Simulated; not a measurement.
Reactions of CH6GeOSi (`[GeH3][SiH]1CO1`).

Isolated molecules relaxed with PBE0-D4/def2-TZVP; ΔE leaves out vibrations. CCSD(T)/CBS is the MP2 limit (def2-TZVPP, def2-QZVPP) plus CCSD(T) − MP2 in def2-TZVPP, frozen cores. This one scheme is used for every species. DFT in def2-TZVPP. Elements past krypton have def2 core potentials. For Br, Ge, I outer-core shells are correlated without core-valence functions, which leaves a few kJ/mol of doubt a bond. Scalar relativity is left out up to krypton. Each species was taken in one conformer, which may not be the lowest.

| reaction | CCSD(T)/CBS(def2) (kJ/mol) |
| --- | --- |
| `[GeH3][SiH]1CO1` + silanol → `O[SiH2][SiH]1CO1` + GeH₄ | 20 |
| `[GeH3][SiH]1CO1` + `BBO` → `B[SiH]1CO1` + `O[BH][GeH3]` | 19 |
| `[GeH3][SiH]1CO1` + H₂S → `S[SiH]1CO1` + GeH₄ | -48 |
| `[GeH3][SiH]1CO1` + `C[SiH2]S[SiH3]` → `[SiH3]S[SiH]1CO1` + `C[SiH2][GeH3]` | -3 |
| `[GeH3][SiH]1CO1` + `CN(C)[SiH3]` → `C[SiH]1CO1` + `C[N]([SiH3])[GeH3]` | ? |
| `[GeH3][SiH]1CO1` + `[SiH3]CCBr` → `[SiH3]C[CH2][GeH3]` + `Br[SiH]1CO1` | -112 |
| `[GeH3][SiH]1CO1` + `C=CN([SiH3])[SiH2]Cl` → `C=C[N]([GeH3])[SiH2]Cl` + `[SiH3][SiH]1CO1` | 41 |
| `[GeH3][SiH]1CO1` + `[SiH3][NH][AlH][Cl]` → `[Cl][AlH][SiH]1CO1` + `[SiH3][NH][GeH3]` | ? |
| `[GeH3][SiH]1CO1` + `N[SiH2]S[SiH3]` → `[SiH3][SiH]1CO1` + `N[SiH2][S][GeH3]` | 27 |
| `[GeH3][SiH]1CO1` + HI → `I[SiH]1CO1` + GeH₄ | ? |

Question: Fill in the missing values. (Best estimate.)

Answer: the program gave: `[GeH3][SiH]1CO1` + `CN(C)[SiH3]` → `C[SiH]1CO1` + `C[N]([SiH3])[GeH3]`: -70.8 kJ/mol; `[GeH3][SiH]1CO1` + `[SiH3][NH][AlH][Cl]` → `[Cl][AlH][SiH]1CO1` + `[SiH3][NH][GeH3]`: +111.9 kJ/mol; `[GeH3][SiH]1CO1` + HI → `I[SiH]1CO1` + GeH₄: -74.1 kJ/mol.

Largest T1 diagnostic: 0.018, for `B[SiH]1CO1`.

Wall times of runs on species here (2 to 14 atoms): PBE0-D4/def2-TZVPP single point (28 runs), 0.25 to 20 s each on 2 to 4 threads, plus one NVIDIA H100 GPU for 3 of the runs; PBE0-D4/def2-TZVP vibrational analysis (21 runs), 2.9 s to 9.5 min each on 2 to 4 threads. They ran on various AMD EPYC, Arm Neoverse and Intel Xeon processors (where recorded). Some hosts and some GPUs were shared with other jobs. The program was a development build.
